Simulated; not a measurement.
Sg XXVI, configuration [Xe] 4f14 5d10 5f(5/2: 2, 7/2: 0) 6s1 (not the ground configuration). Method: Dirac Kohn-Sham, PBE, spin-unpolarised, spherical densities, finite nucleus; Fermi nuclear charge, rms radius 5.97 fm (estimated from 0.836 A^(1/3) + 0.57 fm); computed with a radial shooting solver on a logarithmic mesh with Libxc functionals.

Radial electron density D(r) = 4 pi r^2 rho(r):

```
   r/bohr * D(r) (the largest magnitude, 212, reaches the edge; | marks zero)
0.0009424 |            *
 0.001237 |                *
 0.001624 |                     *
 0.002148 |                           *
  0.00282 |                                  *
 0.003701 |                                        *
 0.004897 |                                            *
 0.006428 |                                              *
 0.008437 |                                             *
  0.01116 |                                         *
  0.01465 |                                       *
  0.01923 |                                          *
  0.02545 |                                                 *
   0.0334 |                                                      *
  0.04384 |                                                  *
  0.05801 |                                            *
  0.07614 |                                                 *
  0.09995 |                                                      *
   0.1322 |                                           *
   0.1736 |                                    *
   0.2278 |                                         *
   0.2991 |                                *
   0.3957 |                *
   0.5194 |             *
   0.6817 |         *
    0.902 |  *
    1.184 *
    1.554 *
    2.056 *
```

D(r) has 4 maxima, at r = 0.00648, 0.0339, 0.0960, 0.232 bohr, and minima at 0.0147, 0.0594, 0.168 bohr, inside which lie 2.18, 10.68, 30.26 electrons.

The calculation behind this took 0.37 s on one thread (processor not recorded).
